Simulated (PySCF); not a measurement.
Unrelated species, one level of theory. Theory: TDDFT CAM-B3LYP/def2-SVPD, vertical, gas phase, core orbitals frozen in the response (PySCF). Geometries: PBE0-D3(BJ)/def2-SVP; one conformer of each isolated species. Triplets are in the Tamm–Dancoff approximation.

**Question.** Rank by computed HOMO energy, highest first.
A. `CC#C[SiH]1CC1`
B. `BOCCC`
C. `CBOCC`
D. `CCB(C)O`
E. `CCN1C[C@@H](OC)C=N1`
F. `[SiH3]CC=C1C=C1`
G. `C#C[C@H]1CC[SiH2]1`
H. `C[SiH]1C=CC=C1`

**Answer.** F (-6.90 eV), E (-7.22 eV), A (-7.74 eV), H (-7.93 eV), G (-8.36 eV), D (-9.54 eV), C (-9.79 eV), B (-9.98 eV).

```tsv
SMILES	HOMO (eV)	gap (eV)	α (au)	f (S1)	first f ≥ 0.01 (nm)	S1 mainly
[SiH3]CC=C1C=C1	-6.90	7.40	88.6	0.012	297	H→L (99%)
CCN1C[C@@H](OC)C=N1	-7.22	8.30	92.4	0.188	239	H→L (89%)
CC#C[SiH]1CC1	-7.74	8.65	88.6	0.001	217	H→L+1 (52%)
C[SiH]1C=CC=C1	-7.93	7.59	81.7	0.056	277	H→L (98%)
C#C[C@H]1CC[SiH2]1	-8.36	9.32	83.8	0.004	195	H→L+2 (22%)
CCB(C)O	-9.54	10.25	56.2	0.002	167	H→L+1 (71%)
CBOCC	-9.79	10.96	58.0	0.003	149	H→L+1 (49%)
BOCCC	-9.98	10.66	57.8	0.000	152	H→L (95%)
```

H and L stand for HOMO and LUMO.


Cost: 8 timed runs behind this (TDDFT CAM-B3LYP/def2-SVPD; inputs of 14 to 21 atoms) needed 47 s to 5.2 min of wall time each (median 99 s), on one thread of various Arm Neoverse processors. The hosts were shared, so the times are rough.
